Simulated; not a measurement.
`C[NH][AlH][SiH3]`. Total charge 0; spin multiplicity 1. The geometry is a stationary point of PBE0-D4/def2-TZVP. It is one conformer, not always the lowest.

```xyz
12

C     1.721   -0.518    0.683
N     0.445   -1.196    0.751
Al   -1.132   -0.704    0.116
Si   -1.313    1.429   -1.081
H     2.121   -0.284    1.677
H     2.477   -1.107    0.151
H     1.612    0.428    0.148
H     0.515   -2.076    1.243
H    -2.335   -1.706    0.375
H    -0.020    2.167   -1.168
H    -2.292    2.340   -0.418
H    -1.797    1.227   -2.478
```

Question: What is the dipole moment at r2SCAN/def2-TZVPP? (Best estimate.)

Answer: Computed: 1.67 D, with components (1.28, -0.79, 0.73) D in this frame, pointing from negative to positive charge.

Question: And with PBE, B3LYP, ωB97M-V? (An estimate is asked.)

Answer: Computed: PBE 1.71 D, B3LYP 1.62 D, ωB97M-V 1.58 D.

Question: Give the Mulliken charges with r2SCAN, ωB97M-V, PBE in def2-TZVPP. (Estimate.)

Answer: Computed: 
```json
{"atom": "C1", "r2SCAN": "-0.03", "ωB97M-V": "-0.22", "PBE": "-0.18"}
{"atom": "N2", "r2SCAN": "-0.36", "ωB97M-V": "-0.30", "PBE": "-0.27"}
{"atom": "Al3", "r2SCAN": "0.48", "ωB97M-V": "0.39", "PBE": "0.35"}
{"atom": "Si4", "r2SCAN": "0.00", "ωB97M-V": "-0.08", "PBE": "-0.05"}
{"atom": "H5", "r2SCAN": "0.05", "ωB97M-V": "0.11", "PBE": "0.09"}
{"atom": "H6", "r2SCAN": "0.05", "ωB97M-V": "0.11", "PBE": "0.09"}
{"atom": "H7", "r2SCAN": "0.04", "ωB97M-V": "0.09", "PBE": "0.08"}
{"atom": "H8", "r2SCAN": "0.13", "ωB97M-V": "0.09", "PBE": "0.13"}
{"atom": "H9", "r2SCAN": "-0.16", "ωB97M-V": "-0.11", "PBE": "-0.12"}
{"atom": "H10", "r2SCAN": "-0.07", "ωB97M-V": "-0.03", "PBE": "-0.05"}
{"atom": "H11", "r2SCAN": "-0.07", "ωB97M-V": "-0.03", "PBE": "-0.04"}
{"atom": "H12", "r2SCAN": "-0.07", "ωB97M-V": "-0.03", "PBE": "-0.04"}
```

B3LYP here is the variant with VWN-RPA as its local correlation; programs differ in this.

Wall-clock times of runs on this molecule (12 atoms): PBE0-D4/def2-TZVPP single point, 3.6 s; B97M-V/def2-TZVPP single point, 7 s; wB97M-V/def2-TZVPP single point, 8.5 s; PBE0-D4/def2-TZVP relaxation, 68 s; PBE0-D4/def2-TZVP vibrational analysis, 2.3 min. They ran on 4 threads of Intel Xeon Platinum 8375C. The hosts were shared, so the times are rough. The program was a development build.
